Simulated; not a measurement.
Polarisability of neutral chlorine, [Ne] 3s2 3p5, at imaginary frequency. Calculated with a radial shooting solver on a logarithmic mesh with Libxc functionals: non-relativistic Kohn-Sham, LDA (Slater exchange, VWN5 correlation), spin-polarised, spherical densities, point nucleus; open shells are filled with parallel spins first. Response by self-consistent Sternheimer equations with the Hartree and adiabatic LDA kernel.

| w (hartree) | alpha1(iw) (bohr^3) |
|---|---|
| 0.00266 | 15.80 |
| 0.0143 | 15.78 |
| 0.0360 | 15.71 |
| 0.0697 | 15.46 |
| 0.118 | 14.89 |
| 0.186 | 13.79 |
| 0.280 | 12.02 |
| 0.413 | 9.650 |
| 0.605 | 6.995 |
| 0.892 | 4.496 |
| 1.35 | 2.524 |
| 2.12 | 1.224 |
| 3.59 | 0.5052 |
| 6.94 | 0.1705 |
| 17.5 | 0.03755 |

Static values: alpha1 = 15.80 bohr^3 (2.341 angstrom^3; uncoupled 23.72). C6 = 100.5, triple-dipole C9 = 1148 atomic units. One-pole (London) frequency 4 C6 / (3 alpha1^2) = 0.537 hartree, against 0.305 for minus the highest occupied eigenvalue. The dipole shielding factor is 1.000, as the force sum rule N/Z = 1.000 demands. Recommended static value: 14.6 bohr^3 (Schwerdtfeger and Nagle, 2023 table).

Run time: the run behind this took 0.45 s of wall time on one thread (processor not recorded).
